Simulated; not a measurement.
A set of 12 reactions (redistribution), with CCSD(T)/CBS values in kJ/mol:

```tsv
reaction	ΔE
`[F][Ga]([SH])[Cl]` + `[OH][Sn-]1[O]C(C(F)(F)F)=CC(C(F)(F)F)=[O+]1` → `FC(F)(F)C1=CC(C(F)(F)F)=[O+][Ga-]([F])([Cl])[O]1` + `[OH][Sn][SH]`	-7.0
`O[AsH][GeH3]` + `C[Te][SiH2][SiH3]` → `C[Te][AsH]O` + `[SiH3][SiH2][GeH3]`	2.7
`C[SiH](N)O` + `N[Si@H](Cl)[Si@@H](N)O` → `N[Si@H](O)[Si@H](N)O` + `C[SiH](N)Cl`	9.4
`N[BH][SbH2]` + `CBCC` → `CB[CH2][SbH2]` + `CBN`	-58.2
`C[Si]1([SiH3])[BH][AlH]1` + `C[NH][AlH][SH]` → `C[SiH]1[BH][AlH]1` + `[SiH3]C[NH][AlH][SH]`	67.0
`CNBOCF` + `[OH][Hf]([F])([Cl])[Cl]` → `FBOCF` + `C[NH][Hf]([OH])([Cl])[Cl]`	78.4
`[SiH3]C#C[SiH2]Cl` + `[CH3][GeH2][CH]=O` → `O=[CH][GeH2][SiH3]` + `CC#C[SiH2]Cl`	23.6
`C[S][Sn][SH]` + `CSB(C)C` → `C[S][Sn][S]C` + `CB(C)S`	26.6
`C[O][Ge][OH]` + `NB(N)O` → `[OH][Ge][OH]` + `COB(N)N`	4.8
`N[SiH2][Se][SiH3]` + `CS[SiH2][GeH3]` → `CS[SiH2][SiH2]N` + `[SiH3][Se][GeH3]`	36.1
`N[SiH](Cl)[GeH3]` + `CS[SiH2]O` → `C[SiH](N)Cl` + `O[SiH2][S][GeH3]`	-99.4
`C[SiH](F)[SiH2]S` + `N[SiH2]S[SiH3]` → `C[SiH](F)[SiH2]N` + `[SiH3]S[SiH2]S`	13.4
```

Isolated molecules relaxed with PBE0-D4/def2-TZVP; ΔE leaves out vibrations. CCSD(T)/CBS adds triple-zeta CCSD(T) − MP2 to the extrapolated MP2 energy (def2 sets, frozen cores). This one scheme is used for every species. DFT in def2-TZVPP. B3LYP here is the variant with VWN-RPA as its local correlation; programs differ in this. def2 core potentials past Kr. For As, Ga, Ge, Hf, Sb, Se, Sn, Te outer-core shells are correlated without core-valence functions, which leaves a few kJ/mol of doubt a bond. Scalar relativity is left out up to krypton. Each species was taken in one conformer, which may not be the lowest. Close contacts that the SMILES don't draw, and that count in the energies: H···Al 1.90 Å in `C[Si]1([SiH3])[BH][AlH]1`.

Task: Give the mean, mean absolute and largest difference (level minus CCSD(T)/CBS, kJ/mol) for: r2SCAN-D4, PBE0-D4, ωB97X-V, ωB97M-V, PBE, r2SCAN, PBE0, B3LYP, MP2/def2-TZVPP, CCSD/def2-TZVPP, CCSD(T)/def2-TZVPP, MP2/def2-QZVPP, SCS-MP2/def2-QZVPP, HF/CBS(def2). (An estimate is asked.)

Result: Computed: 
| level | mean | mean absolute | largest |
| --- | --- | --- | --- |
| r2SCAN-D4 | -0.3 | 3.6 | -12.3 |
| PBE0-D4 | -0.4 | 4.9 | -18.3 |
| ωB97X-V | 0.4 | 3.5 | 9.2 |
| ωB97M-V | -0.4 | 2.7 | -8.3 |
| PBE | 0.3 | 6.0 | -22.2 |
| r2SCAN | -0.1 | 3.8 | -12.5 |
| PBE0 | 0.1 | 5.4 | -18.6 |
| B3LYP | -0.6 | 4.1 | -9.9 |
| MP2/def2-TZVPP | -1.4 | 3.7 | -8.3 |
| CCSD/def2-TZVPP | -1.3 | 3.3 | -13.8 |
| CCSD(T)/def2-TZVPP | -1.4 | 2.4 | -12.1 |
| MP2/def2-QZVPP | -0.6 | 2.7 | -7.5 |
| SCS-MP2/def2-QZVPP | -0.6 | 2.7 | 7.7 |
| HF/CBS(def2) | -1.3 | 7.3 | -19.7 |

The largest T1 diagnostic in the set is 0.017, for `[OH][Sn][SH]` (customary mark 0.02).

CCSD(T)/CBS is a level of theory with its own doubt, and the functionals carry their triple-zeta basis error, so these figures describe this set and don't rank the functionals.

Wall times of runs on species here (5 to 17 atoms): PBE0-D4/def2-TZVPP single point (47 runs), 1.2 to 14 s each on 2 to 11 threads, plus one NVIDIA H100 GPU for 7 of the runs; wB97X-V/def2-TZVPP single point (47 runs), 2.8 to 20 s each on 2 to 11 threads, plus one NVIDIA H100 GPU for 7 of the runs; wB97M-V/def2-TZVPP single point (47 runs), 3.7 to 29 s each on 2 to 11 threads, plus one NVIDIA H100 GPU for 7 of the runs; CCSD(T)/def2-QZVPP single point (5 runs), 6.5 to 22 s each on one NVIDIA H100 GPU, with 2 threads; PBE0-D4/def2-TZVP relaxation (47 runs), 11 s to 2.8 min each on 2 to 11 threads, plus one NVIDIA H100 GPU for 9 of the runs; PBE0-D4/def2-TZVP vibrational analysis (27 runs), 30 s to 5.9 min each on 2 to 4 threads, plus one NVIDIA H100 GPU for 3 of the runs. They ran on various AMD EPYC, Arm Neoverse and Intel Xeon processors (where recorded). Some hosts and some GPUs were shared, and the program was a development build.
